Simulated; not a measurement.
Input:

Input:
```yaml
crystal:
  periodic: [false, false, false]
  atoms:
    - {symbol: Ag, position_ang: [-0.00000000, -0.00000000, -0.31682699]}
    - {symbol: F, position_ang: [0.00000000, 0.00000000, 1.65454095]}
basis:
  gaussian:
    orbitals: def2-SVPD
total_charge: 1
magnetization: {spin_polarized: true, initial_magnetization: 1}
correlation: {method: ccsd_t, electrons: outside_noble_gas}
output: {forces: true}
```

What final total energy does it print?

-245.49940 Eh (CCSD(T)/def2-SVPD). The basis has 57 functions. This is the ²Σ⁺ state of AgF⁺, built on a UHF solution that is a saddle point in orbital space (T1 diagnostic 0.040). The lowest UHF solution found is stable but ends higher at CCSD(T), at -245.49477 Eh.
